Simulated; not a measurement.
`C=C[CH2][Al]([F])[F]` + NH₃ → `[NH2][Al]([F])[F]` + `C=CC` at 700 K and 1 bar (ligand exchange at the Al–C bond).

Program: an electronic-structure code. Geometries: PBE0-D4/def2-TZVP. ΔE: electronic, gas phase. CCSD(T)/CBS adds triple-zeta CCSD(T) − MP2 to the extrapolated MP2 energy (def2 sets, frozen cores). This one scheme is used for every species. Each species was taken in one conformer, which may not be the lowest.

```csv
species,CCSD(T)/CBS energy (Eh),H − E (kJ/mol),S (J/(mol·K))
`C=C[CH2][Al]([F])[F]`,-558.91415,280.1,485.4
NH₃,-56.50880,116.9,226.5
`[NH2][Al]([F])[F]`,-497.71159,135.9,378.1
`C=CC`,-117.74610,260.0,340.6
```

H − E and S are ideal-gas, rigid-rotor, harmonic terms from PBE0-D4/def2-TZVP, for one conformer and one mirror image of each species. 1 Eh = 2625.50 kJ/mol, R = 8.31446 J/(mol·K).

Q: By hand: ΔE, ΔH, ΔS and ΔG.

A: ΔE = (-497.71159) + (-117.74610) − (-558.91415) − (-56.50880) = -0.03474 Eh = -91.2 kJ/mol. Δ(H − E) = 135.9 + 260.0 − 280.1 − 116.9 = -1.1, so ΔH = -92.3 kJ/mol. ΔS = 378.1 + 340.6 − 485.4 − 226.5 = 6.8 J/(mol·K). ΔG = -92.3 − 700 × (6.8)/1000 = -97.1 kJ/mol.

Q: By hand: the equilibrium constant, and the temperature at which ΔG would vanish if ΔH and ΔS stayed fixed.

A: log₁₀ K = −ΔG/(RT ln 10) = 7.2. ΔH and −TΔS have one sign here, so there is no such temperature.

The number of gas molecules stays the same, so ΔS is small and ΔH decides. A doubt of 5 kJ/mol in ΔE shifts log₁₀ K by 0.4 here. Other conformers and mirror images would add mixing entropy, several J/(mol·K) or more a flexible species. These are equilibria of isolated gas molecules and say nothing of rates. Largest T1 diagnostic: 0.012 (customary marks: 0.02 for closed shells, 0.045 for open ones).

ΔS is within the doubt of such terms, so its sign, and with it that verdict, could turn.

Wall-clock times of runs on species here (4 to 11 atoms): PBE0-D4/def2-TZVP relaxation (4 runs), 2.4 to 45 s each; PBE0-D4/def2-TZVP vibrational analysis (4 runs), 7.5 s to 2.7 min each. They ran on 2 to 4 threads of various AMD EPYC and Arm Neoverse processors (where recorded). Some hosts were shared with other jobs. The program was a development build.
